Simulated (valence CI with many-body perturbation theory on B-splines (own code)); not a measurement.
**Db⁹²⁺: key properties**

Method: valence CI with perturbative core correlation (CI+MBPT): three valence electrons over a frozen Dirac-Fock core [Ne], a basis of 9 s, 9 p, 8 d, 6 f, 3 g, 1 h functions for each j, with the one-electron correlation potential Σ1 (screened to all orders), the two-electron term Σ2, the three-electron term Σ3, Breit, model QED; selected single and double excitations, second order for the rest, scaled by the run's own slope (own B-spline code, finite nucleus).

No measured spectrum was set against this ion. As an estimate, large intervals hold to a few tenths of a per cent, small ones and those within an open d or f shell to about a per cent.

Levels are named by their leading jj configuration (3d3/2^4 stands for four electrons in 3d with j = 3/2), which in mixed levels can hold well under half, so a name can repeat and another be missing.

Rates and lifetimes use the calculated energies. Strong lines usually hold to 10 to 20 %, long lifetimes can be off by a factor of two.

(1) What is the ground level?

(2) Among levels below 41034 × 10³ cm⁻¹, which E1 lines absorb most strongly from the ground level?

(3) Where does the other parity begin?

(4) How well does LS coupling describe the low levels?

(5) What is the ionisation energy?

(6) What are the static dipole polarisabilities of the lowest levels?

Answers

(1) (3s^2 3p1/2) J=1/2, composition 100 % 3s2.3p 2P°, g = 0.621.

(2) to (3s^2 3d3/2) J=3/2 at 0.4984 nm, f = 0.994; to (3s 3p1/2 3p3/2) J=1/2 at 0.5086 nm, f = 0.355; to (3s 3p1/2 3p3/2) J=3/2 at 0.5141 nm, f = 0.0738.

(3) At (3s 3p1/2^2) J=1/2, 2453.7 × 10³ cm⁻¹.

(4) Among the lowest 20 levels the leading LS term, summed over configurations, holds 60 % on average. For single configurations the figures are 56 % in LS and 92 % in jj coupling. Terms mix most in the J = 5/2 level at 28130 × 10³ cm⁻¹, where the leading one holds 37 %.

(5) 16402 eV; NIST lists 16400 ± 400 eV (theoretical).

(6) (3s^2 3p1/2) J=1/2 0.000393 bohr³, of which the core gives 8.49e-06.

Run time: the calculation behind this needed 17 s on one thread of Arm Neoverse V1. The host was shared, so the time is rough.
